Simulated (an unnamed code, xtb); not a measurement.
PBE against PBE0 for C2H10Si2 (SMILES C[SiH2]C[SiH3]), multiplicity 1. Each level is taken at its own relaxed geometries (xtb for GFN2-xTB; the unnamed code for the rest; where no basis is named, def2-TZVP; DFT functionals carry a dispersion term only where D3 is named).

The structure compared is the lowest at PBE0 among those that both levels reach and that pass the checks made (modes over 15 cm⁻¹, clear bonding, no singlet with degenerate open orbitals and, where defined, T1 under 0.022 for singlets or 0.03 for open shells and <S²> within 0.1 of the pure value). Its geometry at PBE0:

```xyz
14

C     -1.8849    -0.6004     0.4217
Si    -0.8832     0.3429    -0.8464
C      0.9381    -0.1065    -0.7839
Si     1.8313     0.3261     0.8022
H     -1.5511    -0.3799     1.4382
H     -1.7987    -1.6786     0.2644
H     -2.9420    -0.3341     0.3486
H     -1.0276     1.8082    -0.6137
H     -1.4137     0.0523    -2.2095
H      1.4453     0.4041    -1.6103
H      1.0440    -1.1819    -0.9664
H      1.2331    -0.3950     1.9590
H      1.7380     1.7868     1.0691
H      3.2711    -0.0442     0.7272
```
Charge 0, spin multiplicity 1.

```tsv
quantity	GFN2-xTB	PBE	PBE0	PBE − PBE0
[SiH3]CC[SiH3] (C2) above C[SiH2]C[SiH3] (C1) (kcal/mol)	-2.4	16.1	16.5	-0.4
CC[SiH2][SiH3] (C1) above C[SiH2]C[SiH3] (C1) (kcal/mol)	2.5	9.8	10.9	-1.1
mean C–H bond (Å)	1.088	1.101	1.094	+0.007
mean C–Si bond (Å)	1.899	1.885	1.873	+0.012
mean Si–H bond (Å)	1.468	1.498	1.489	+0.009
highest mode (cm⁻¹)	3044	3058	3138	-81
harmonic zero-point energy (kcal/mol)	64.78	64.32	66.20	-1.89
```

Energy differences are electronic, without zero-point terms. The ab initio and DFT runs are restricted. Only some starts were tried; other isomers or loose complexes may lie lower. Modes are matched by rank, not by symmetry. 

PBE0 is itself an approximate functional, so these are differences between two approximations. Differences are taken before rounding.
Bonds are judged by distance (1.2 times the sum of covalent radii, 1.32 for bridging hydrogen, 1.5 where pieces are held stiffly; atoms across a flat four-ring of two O, N, S or halogen bridges, and doubly bridged s-block atoms, are not joined).
